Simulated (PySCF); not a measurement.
PySCF input (M06-L/def2-TZVPD):

```python
from pyscf import gto, scf, dft

mol = gto.M(
    atom='''
    Be    0.15407420    0.14286627    0.01800058
    H     0.21621437   -0.96451612    0.86310910
    H    -0.83251117    0.39305104   -0.93511142
    ''',
    basis='def2-tzvpd',
    charge=-1,
    spin=1,
    verbose=4,
)

mf = dft.UKS(mol, xc='m06l').density_fit(auxbasis='def2-universal-jkfit')
mf.grids.level = 4
mf.conv_tol = 1e-9
mf.max_cycle = 100
mf.max_memory = 1500
mf.kernel()
if not mf.converged:
    mf = mf.newton()
    mf.kernel(mf.make_rdm1())
for _ in range(2):
    mo, _, stable, _ = mf.stability(return_status=True)
    if stable:
        break
    mf.kernel(mf.make_rdm1(mo, mf.mo_occ))
mf.analyze()
```

End of the output:

```
Extra cycle  E= -15.8912246670388  delta_E= -6.74e-11  |g|= 3.48e-06  |ddm|= 3.95e-05
converged SCF energy = -15.8912246670388  <S^2> = 0.75151475  2S+1 = 2.0015142
uhf_internal: lowest eigs of H = [0.05063867 0.06116328 0.10188362]
<class 'pyscf.df.df_jk.DFUKS'> wavefunction is stable in the internal stability analysis
**** SCF Summaries ****
Total Energy =                         -15.891224667038760
Nuclear Repulsion Energy =               3.248930859638974
One-electron Energy =                  -28.152400868646509
Two-electron Energy =                    9.012245341968775
Two-electron Coulomb Energy =           12.718059161183058
DFT Exchange-Correlation Energy =       -3.705813819214284
HOMO-LUMO gap [eV] =                     0.973310440160165
**** MO energy ****
                             alpha | beta                alpha | beta
MO #1   energy= -3.7147481523051   | -3.71193315224249  occ= 1 | 1
MO #2   energy= -0.115353098545302 | -0.105251206614642 occ= 1 | 1
MO #3   energy= -0.0561097997763005 | -0.0534043868329199 occ= 1 | 1
MO #4   energy= 0.0771763615112713 | 0.1129448607507    occ= 1 | 0
MO #5   energy= 0.130875683586683  | 0.16114109190148   occ= 0 | 0
MO #6   energy= 0.151768435378052  | 0.228095506773701  occ= 0 | 0
MO #7   energy= 0.159173726655529  | 0.254633281027841  occ= 0 | 0
MO #8   energy= 0.173997455573583  | 0.279623684282858  occ= 0 | 0
MO #9   energy= 0.197474455586236  | 0.280782644961098  occ= 0 | 0
MO #10  energy= 0.278892034055905  | 0.320129139458303  occ= 0 | 0
MO #11  energy= 0.289178784446253  | 0.327641702626424  occ= 0 | 0
MO #12  energy= 0.340695974325238  | 0.330561494988392  occ= 0 | 0
MO #13  energy= 0.341655820444088  | 0.359956480507869  occ= 0 | 0
MO #14  energy= 0.353820891723312  | 0.382243711022579  occ= 0 | 0
MO #15  energy= 0.365103514372098  | 0.392341715580992  occ= 0 | 0
MO #16  energy= 0.369117372075648  | 0.431504126409525  occ= 0 | 0
MO #17  energy= 0.437579771599676  | 0.437021989880565  occ= 0 | 0
MO #18  energy= 0.518475548660121  | 0.541559581758958  occ= 0 | 0
MO #19  energy= 0.520176159634512  | 0.551858588924099  occ= 0 | 0
MO #20  energy= 0.604630676196594  | 0.602591685379884  occ= 0 | 0
MO #21  energy= 0.626046979532401  | 0.628955828209375  occ= 0 | 0
MO #22  energy= 0.662666828444688  | 0.635764371632309  occ= 0 | 0
MO #23  energy= 0.663444420813644  | 0.637264305262417  occ= 0 | 0
MO #24  energy= 0.719238646087158  | 0.690177729580914  occ= 0 | 0
MO #25  energy= 0.74763496594275   | 0.744551721372409  occ= 0 | 0
MO #26  energy= 0.763618915308714  | 0.747562101789855  occ= 0 | 0
MO #27  energy= 0.888495395142896  | 0.868881490935117  occ= 0 | 0
MO #28  energy= 0.923944511158069  | 0.89941454454289   occ= 0 | 0
MO #29  energy= 1.95160001339298   | 1.9516146424544    occ= 0 | 0
MO #30  energy= 1.96405705466355   | 1.96107477319253   occ= 0 | 0
MO #31  energy= 2.01098363119273   | 2.00523837687349   occ= 0 | 0
MO #32  energy= 2.11094710624066   | 2.10483385068661   occ= 0 | 0
MO #33  energy= 2.30656904711798   | 2.31114840827879   occ= 0 | 0
MO #34  energy= 2.32575198046995   | 2.33795675716896   occ= 0 | 0
MO #35  energy= 3.14657318082661   | 3.14353795635014   occ= 0 | 0
MO #36  energy= 3.16757998469295   | 3.1670996315594    occ= 0 | 0
MO #37  energy= 5.39919453271495   | 5.37658243397836   occ= 0 | 0
MO #38  energy= 5.65473086138422   | 5.60314427076521   occ= 0 | 0
MO #39  energy= 6.09298406553225   | 6.07424757709019   occ= 0 | 0
MO #40  energy= 7.5709299106339    | 7.55203474727623   occ= 0 | 0

To work with the spin densities directly, `use mulliken_meta_spin()` only printing them here.

 ** Mulliken spin pop alpha/beta on meta-lowdin orthogonal AOs **
 ** Mulliken Spin Density (per AO)  **
spin_pop of  0 Be 1s       -0.00002
spin_pop of  0 Be 2s        0.28593
spin_pop of  0 Be 3s        0.06233
spin_pop of  0 Be 4s        0.00311
spin_pop of  0 Be 5s        0.01327
spin_pop of  0 Be 2px       0.13342
spin_pop of  0 Be 2py       0.11473
spin_pop of  0 Be 2pz       0.00195
spin_pop of  0 Be 3px       0.04617
spin_pop of  0 Be 3py       0.03957
spin_pop of  0 Be 3pz       0.00027
spin_pop of  0 Be 4px       0.00448
spin_pop of  0 Be 4py       0.00386
spin_pop of  0 Be 4pz       0.00010
spin_pop of  0 Be 5px       0.02088
spin_pop of  0 Be 5py       0.01805
spin_pop of  0 Be 5pz       0.00069
spin_pop of  0 Be 3dxy      0.00061
spin_pop of  0 Be 3dyz      0.00439
spin_pop of  0 Be 3dz^2     0.00006
spin_pop of  0 Be 3dxz      0.00433
spin_pop of  0 Be 3dx2-y2    0.00003
spin_pop of  1 H 1s        0.04860
spin_pop of  1 H 2s        0.01431
spin_pop of  1 H 3s        0.00699
spin_pop of  1 H 2px       0.01382
spin_pop of  1 H 2py      -0.00003
spin_pop of  1 H 2pz       0.00770
spin_pop of  1 H 3px       0.02006
spin_pop of  1 H 3py       0.00701
spin_pop of  1 H 3pz       0.00242
spin_pop of  2 H 1s        0.04865
spin_pop of  2 H 2s        0.01431
spin_pop of  2 H 3s        0.00699
spin_pop of  2 H 2px       0.00055
spin_pop of  2 H 2py       0.01589
spin_pop of  2 H 2pz       0.00505
spin_pop of  2 H 3px       0.00980
spin_pop of  2 H 3py       0.01932
spin_pop of  2 H 3pz       0.00037
 ** Mulliken Spin Density (per atom)  **
spin density of  0 Be =      0.75822
spin density of  1 H =      0.12086
spin density of  2 H =      0.12092
 ** Mulliken pop alpha/beta on meta-lowdin orthogonal AOs **
 ** Mulliken pop       alpha | beta **
pop of  0 Be 1s        0.99996 | 0.99998
pop of  0 Be 2s        0.65508 | 0.36915
pop of  0 Be 3s        0.06236 | 0.00003
pop of  0 Be 4s        0.00312 | 0.00001
pop of  0 Be 5s        0.01327 | 0.00000
pop of  0 Be 2px       0.14549 | 0.01207
pop of  0 Be 2py       0.13187 | 0.01713
pop of  0 Be 2pz       0.02633 | 0.02438
pop of  0 Be 3px       0.04763 | 0.00146
pop of  0 Be 3py       0.04138 | 0.00181
pop of  0 Be 3pz       0.00227 | 0.00200
pop of  0 Be 4px       0.00466 | 0.00018
pop of  0 Be 4py       0.00415 | 0.00029
pop of  0 Be 4pz       0.00060 | 0.00050
pop of  0 Be 5px       0.02178 | 0.00090
pop of  0 Be 5py       0.01920 | 0.00115
pop of  0 Be 5pz       0.00206 | 0.00138
pop of  0 Be 3dxy      0.00068 | 0.00007
pop of  0 Be 3dyz      0.00540 | 0.00101
pop of  0 Be 3dz^2     0.00012 | 0.00006
pop of  0 Be 3dxz      0.00597 | 0.00164
pop of  0 Be 3dx2-y2    0.00238 | 0.00236
pop of  1 H 1s        0.81203 | 0.76343
pop of  1 H 2s        0.02029 | 0.00598
pop of  1 H 3s        0.01129 | 0.00430
pop of  1 H 2px       0.01452 | 0.00070
pop of  1 H 2py       0.00247 | 0.00250
pop of  1 H 2pz       0.00841 | 0.00071
pop of  1 H 3px       0.02100 | 0.00095
pop of  1 H 3py       0.00822 | 0.00122
pop of  1 H 3pz       0.00388 | 0.00145
pop of  2 H 1s        0.81203 | 0.76339
pop of  2 H 2s        0.02029 | 0.00598
pop of  2 H 3s        0.01129 | 0.00430
pop of  2 H 2px       0.00287 | 0.00232
pop of  2 H 2py       0.01645 | 0.00056
pop of  2 H 2pz       0.00608 | 0.00103
pop of  2 H 3px       0.01074 | 0.00095
pop of  2 H 3py       0.02053 | 0.00122
pop of  2 H 3pz       0.00182 | 0.00145
In total             4.00000 | 3.00000
 ** Mulliken atomic charges   ( Nelec_alpha | Nelec_beta ) **
charge of  0Be =      0.36664  (     2.19579      1.43757 )
charge of  1H =     -0.68334  (     0.90210      0.78124 )
charge of  2H =     -0.68330  (     0.90211      0.78119 )

WARN: System has nonzero charge -1; the dipole moment is origin-dependent.
Location of origin: [0. 0. 0.]

Dipole moment(X, Y, Z, Debye): -2.13622, -1.98034, -0.24925
```
